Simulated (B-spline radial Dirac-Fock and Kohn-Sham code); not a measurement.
**Electron momentum distribution of No: Compton profiles**

System: neutral nobelium, configuration 1s2 2s2 2p6 3s2 3p6 3d10 4s2 4p6 4d10 4f14 5s2 5p6 5d10 5f14 6s2 6p6 7s2.

The computed values come from an atomic code on a B-spline grid: the impulse approximation on Dirac-Fock densities. pz is in atomic units of momentum; subshell profiles are per electron, for a selection of subshells; open shells are spread over both j values by their weights.

| pz | J total | J 4f5/2 | J 4f7/2 | J 5f7/2 | J 7s1/2 |
| --- | --- | --- | --- | --- | --- |
| 0 | 13.48 | 0.0390 | 0.0397 | 0.142 | 1.84 |
| 0.1 | 13.00 | 0.0390 | 0.0397 | 0.142 | 1.60 |
| 0.2 | 11.92 | 0.0390 | 0.0397 | 0.142 | 1.08 |
| 0.3 | 10.84 | 0.0390 | 0.0397 | 0.142 | 0.575 |
| 0.4 | 10.10 | 0.0390 | 0.0397 | 0.142 | 0.257 |
| 0.5 | 9.656 | 0.0390 | 0.0397 | 0.142 | 0.109 |
| 0.6 | 9.369 | 0.0390 | 0.0397 | 0.142 | 0.0594 |
| 0.8 | 8.870 | 0.0390 | 0.0397 | 0.142 | 0.0483 |
| 1 | 8.311 | 0.0390 | 0.0397 | 0.140 | 0.0428 |
| 1.2 | 7.741 | 0.0390 | 0.0397 | 0.138 | 0.0299 |
| 1.4 | 7.226 | 0.0390 | 0.0397 | 0.134 | 0.0179 |
| 1.6 | 6.791 | 0.0390 | 0.0397 | 0.130 | 0.00979 |
| 1.8 | 6.426 | 0.0390 | 0.0397 | 0.124 | 0.00538 |
| 2 | 6.113 | 0.0390 | 0.0397 | 0.117 | 0.00337 |
| 2.5 | 5.425 | 0.0390 | 0.0397 | 0.0969 | 0.00249 |
| 3 | 4.758 | 0.0390 | 0.0396 | 0.0767 | 0.00232 |
| 4 | 3.524 | 0.0388 | 0.0395 | 0.0426 | 0.00102 |
| 5 | 2.668 | 0.0384 | 0.0389 | 0.0209 | 0.000358 |
| 7 | 1.861 | 0.0354 | 0.0357 | 0.00426 | 0.000261 |
| 10 | 1.237 | 0.0261 | 0.0260 | 0.00167 | 6.49e-05 |
| 15 | 0.6359 | 0.0107 | 0.0104 | 0.00115 | 3.26e-05 |
| 20 | 0.3679 | 0.00358 | 0.00336 | 0.000438 | 1.01e-05 |
| 30 | 0.1516 | 0.000383 | 0.000342 | 4.79e-05 | 3.38e-06 |
| 40 | 0.07463 | 4.96e-05 | 4.22e-05 | 5.96e-06 | 1.78e-06 |
| 60 | 0.02509 | 1.68e-06 | 1.29e-06 | < 1e-6 | < 1e-6 |
| 100 | 0.006317 | < 1e-6 | < 1e-6 | < 1e-6 | < 1e-6 |

J(0) = 13.48. The 7s1/2 subshell gives the largest part, 27 %.

Mean momentum ⟨p⟩ by subshell (a.u.): 1s1/2 138, 2s1/2 48.9, 2p1/2 62.8, 2p3/2 46.7, 3s1/2 23.7, 3p1/2 28.1, 3p3/2 23.3, 3d3/2 28.0, 3d5/2 26.7, 4s1/2 12.7, 4p1/2 14.4, 4p3/2 12.4, 4d3/2 14.1, 4d5/2 13.5, 4f5/2 15.0, 4f7/2 14.7, 5s1/2 6.63, 5p1/2 7.16, 5p3/2 6.20, 5d3/2 6.40, 5d5/2 6.13, 5f5/2 5.09, 5f7/2 4.90, 6s1/2 2.74, 6p1/2 2.76, 6p3/2 2.14, 7s1/2 0.568.
